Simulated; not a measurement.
Q: Method: scalar-relativistic Kohn-Sham, LDA (Slater exchange, Perdew-Wang correlation), spin-polarised, spherical densities, finite nucleus; open shells are filled with parallel spins first (spin-orbit coupling, left out, can overturn this in heavy ions); Fermi nuclear charge, rms radius of each element as measured or else 0.836 A^(1/3) + 0.57 fm; computed with a radial shooting solver on a logarithmic mesh with Libxc functionals. Response by self-consistent Sternheimer equations with the Hartree and adiabatic LDA kernel, the relativistic mass of each level held fixed and spin-orbit coupling left out. For heavy and open-shell atoms this level of theory can miss by tens of per cent. Rank Mo+, Ag+, Zr+, Xe3+, Pa, Br, Ir (NIST ground configurations) by static dipole polarisability, largest first.

A: Pa 153.7, Zr+ 53.57, Ir 45.32, Mo+ 22.34, Br 22.23, Ag+ 10.74, Xe3+ 9.331 bohr^3.

Time and hardware: 7 timed runs behind this took 1.3 to 3.6 s of wall time each (median 1.5 s), on one thread (processor not recorded).
